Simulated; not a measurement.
Basis sets compared for cis-Ni(NH3)2(tfac)2 (C10H14F6N2NiO4). Charge 0, multiplicity 3. Geometry PBE-D4/def2-SVP. The program on 2 threads of AMD EPYC 7R13 on a shared host and a share (18 GiB) of an NVIDIA H100 80GB HBM3; times are rough, and most runs start from earlier orbitals.

```tsv
atom	x (Å)	y (Å)	z (Å)
C1	2.044	0.113	-0.264
C2	2.987	-0.595	-1.213
C3	2.367	0.128	1.125
C4	1.552	0.681	2.122
C5	2.063	0.674	3.576
C6	-1.872	-0.238	-2.058
C7	-2.409	-0.086	-3.468
C8	-1.452	-1.530	-1.629
C9	-0.928	-1.810	-0.356
C10	-0.410	-3.237	-0.085
F11	2.182	1.944	4.034
F12	3.268	0.076	3.724
F13	1.186	0.034	4.380
F14	0.948	-3.220	-0.022
F15	-0.756	-4.130	-1.043
F16	-0.865	-3.705	1.094
N17	-0.478	3.000	-0.187
N18	-2.341	1.129	1.603
Ni19	-0.684	0.979	0.321
O20	0.999	0.622	-0.781
O21	0.405	1.222	2.010
O22	-1.809	0.825	-1.363
O23	-0.767	-1.031	0.634
H24	-1.155	3.233	-0.926
H25	0.459	3.061	-0.609
H26	-0.530	3.717	0.547
H27	-3.121	1.773	1.423
H28	-1.950	1.342	2.533
H29	-2.732	0.179	1.658
H30	2.928	-0.136	-2.218
H31	2.645	-1.648	-1.303
H32	4.033	-0.606	-0.853
H33	3.316	-0.324	1.437
H34	-1.598	0.303	-4.121
H35	-3.224	0.663	-3.480
H36	-2.766	-1.041	-3.898
H37	-1.532	-2.360	-2.340
```

Single mean-field runs in def2-SVP, def2-TZVP are fitted with def2-universal-jkfit. Another isomer (triplet) lies 0.03 eV lower at PBE0-D4/def2-TZVP; other spin states weren't run for this one.

Binding counts from free atoms (C triplet, F doublet, N quartet, Ni triplet, O triplet, H doublet) in the same basis, without a counterpoise term.

| level | functions | energy (Eh) | HOMO (eV) | LUMO (eV) | binding per atom (eV) | wall time |
| --- | --- | --- | --- | --- | --- | --- |
| PBE-D4/def2-SVP | 409 | -2904.5345 | -4.17 | -2.25 | 4.72 | 7 s |
| PBE0-D4/def2-SVP | 409 | -2904.5597 | -6.18 | -1.29 | 4.55 | 9.5 s |

Problem. Estimate the rows for PBE-D4/def2-TZVP (with forces), PBE0-D4/def2-TZVP.

Solution. 
```tsv
level	functions	energy (Eh)	HOMO (eV)	LUMO (eV)	binding per atom (eV)	wall time
PBE-D4/def2-TZVP (with forces)	811	-2906.3655	-4.51	-2.63	4.60	23 s
PBE0-D4/def2-TZVP	811	-2906.3732	-6.36	-1.50	4.45	24 s
```
